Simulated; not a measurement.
Input:

```yaml
crystal:
  periodic: [false, false, false]
  atoms:
    - { symbol: B, position_ang: [0.0, 0.0, 0.0] }
    - { symbol: O, position_ang: [0.0, 0.0, 1.76] }
    - { symbol: H, position_ang: [-0.9095, -0.2814, 2.0971] }
    - { symbol: Cl, position_ang: [1.6108, 0.0, -0.93] }
    - { symbol: Cl, position_ang: [-1.6108, 0.0, -0.93] }
    - { symbol: H, position_ang: [0.3178, 1.3778, 0.4698] }
    - { symbol: H, position_ang: [0.2587, 1.1216, 1.3187] }
basis:
  gaussian: { orbitals: def2-SVP }
hamiltonian:
  xc: pbe
relax:
  f_tol: 0.15
  max_steps: 25
  restrain:
    - { distance: [0, 5], at: 2.39, k: 30.0 }
    - { distance: [6, 1], at: 2.21, k: 30.0 }
    - { distance: [0, 1], at: 1.41, k: 30.0 }
    - { distance: [6, 5], at: 0.66, k: 30.0 }
```

Command:

```bash
$ dft run input.yaml --threads 2 --pin off --max-ram 3072MiB --backend cpu --events-out ev --progress --plain --runs-dir out
```

Hardware: 2 threads of Arm Neoverse V2 (shared host).

Problem. Roughly how long does this run take, and how much memory?

Solution. 9.8 s, with a peak of 0.14 GiB, for 9 ionic steps.
